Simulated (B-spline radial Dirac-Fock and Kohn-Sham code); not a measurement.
**3d3/2 emission of Sg²⁺**

System: seaborgium as Sg²⁺, [Rn] 5f14 6d3 7s1 (predicted ground configuration).

Method: independent-particle radiative and Coulomb Auger rates from relativistic LDA hole-state orbitals, with Dirac-Fock energies. Computed with an atomic code on a B-spline grid.

| line | multipole | energy (eV) | rate (s⁻¹) | share (%) |
| --- | --- | --- | --- | --- |
| M4-N2 | E1 | 3416.1 | 2.83e+13 | 3.98 |
| M4-N3 | E1 | 3946.9 | 1.97e+12 | 0.278 |
| M4-N6 | E1 | 4848.0 | 5.88e+14 | 82.7 |
| M4-O2 | E1 | 5131.6 | 7.19e+12 | 1.01 |
| M4-O3 | E1 | 5273.7 | 5.10e+11 | 0.0718 |
| M4-P2 | E1 | 5575.3 | 1.36e+12 | 0.192 |
| M4-O6 | E1 | 5605.1 | 8.32e+13 | 11.7 |

The listed lines hold 99.9 % of the radiative rate. The radiative width is 0.468 eV in the length form and 0.471 eV in the velocity form; the two differ because the transition energies are not eigenvalue differences of the potential that gave the orbitals.
